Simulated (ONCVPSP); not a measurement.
**What one change does to a pseudopotential (americium (Am), ONCV)**

```
Element                 : americium (Am)
Generator               : ONCVPSP 4.0.1
Type                    : optimised norm-conserving Vanderbilt (ONCV)
Functional              : LDA (Perdew-Zunger)
Relativity              : fully relativistic
Frozen core             : [Xe] 4f14 5d10 5f6
Valence charge          : 11
Reference configuration : 6s2 6p6 6d1 7s0.5 (charge +1.5)
Partial waves           : 6s+7s: rc 2.20 bohr, ncon 4, nbas 7, qcut 4.5 1/bohr, 2 projectors; 6p: rc 2.90 bohr, ncon 4, nbas 7, qcut 4.7 1/bohr, 2 projectors, debl 1.4 Ha; 6d: rc 3.95 bohr, ncon 4, nbas 8, qcut 4.4 1/bohr, 2 projectors, debl 3.3 Ha
Local potential         : polynomial inside 1.95 bohr (lpopt 5, dvloc0 3 Ha)
Core correction         : Teter function, fcfact 1.75, rcfact 1.5
```

Open shells are filled in proportion to 2j + 1.

In the p channel the program set the typed energies aside and used -1.204, 0.050 Ha (j = l + 1/2; the other j can differ).

Change: d: rc 5.78. In the p channel the program set the typed energies aside and used -1.204, 0.050 Ha (j = l + 1/2; the other j can differ). In the d channel the program set the typed energies aside and used -0.407, 0.050 Ha (j = l + 1/2; the other j can differ).

Cutoffs: the cutoffs (Ha) at which the residual kinetic energy of the hardest occupied pseudo-wave falls to 1 and 0.1 mHa per electron; they do not see the model core or the augmentation charge, which bear on the density cutoff. Errors are all-electron minus pseudo energies relative to the spin-unpolarised reference configuration.

Q: What does the change do?

A: The potential gets neither clearly harder nor softer (9.1 Ha and 19 Ha → 9.1 Ha and 19 Ha); the s channel sets the loose cutoff, while the largest relative change is in d, which becomes softer; of the 4 tests that both files solve, the error grows in 0 and shrinks in 3 by more than 15 % and 0.3 meV (median size 6.8 → 1.4 meV); neither file shows a bound ghost. That the errors move this way runs against the usual rule that smaller radii transfer better.

| quantity | base | changed |
| --- | --- | --- |
| cutoff, loose | 9.1 Ha | 9.1 Ha |
| cutoff, tight | 19 Ha | 19 Ha |
| loose cutoff by channel | s 9.1 Ha, p 7.2 Ha, d 5.4 Ha | s 9.1 Ha, p 7.2 Ha, d 4.1 Ha |
| bound ghosts | none | none |
| GHOST(+) flags under 300 eV | none | none |
| error for 6s2 6p6 6d1 7s2, meV [ΔE -13.02 eV] | +9.9 | -1.7 |
| error for 6s2 6p6 6d1 7s1, meV [ΔE -5.74 eV] | +1.6 | -0.2 |
| error for 6s2 6p6 6d1 7s0, meV [ΔE 7.21 eV] | +3.7 | +1.1 |
| error for 6s2 6p6 6d2 7s1, meV [ΔE -10.61 eV] | -18 | +18 |
| s: phases at 2.23 bohr within 0.05 rad from the reference energy up to (Ha; the scan ends near 5) | 3.8 | 3.8 |
| p3/2: phases at 2.94 bohr within 0.05 rad from the reference energy up to (Ha; the scan ends near 5) | 2.6 | 2.6 |
| p1/2: phases at 2.94 bohr within 0.05 rad from the reference energy up to (Ha; the scan ends near 5) | 2.5 | 2.5 |
| rms error of d²Exc/dni dnj with the model core, mHa | 6.51 | 6.68 |

The phases are scanned on a grid, which can step over a narrow ghost, so a range of agreement may be shorter than given.

Of two timed runs behind this, the shorter needed 8.3 s of wall time and the longer 9.2 s, on one thread (processor not recorded).
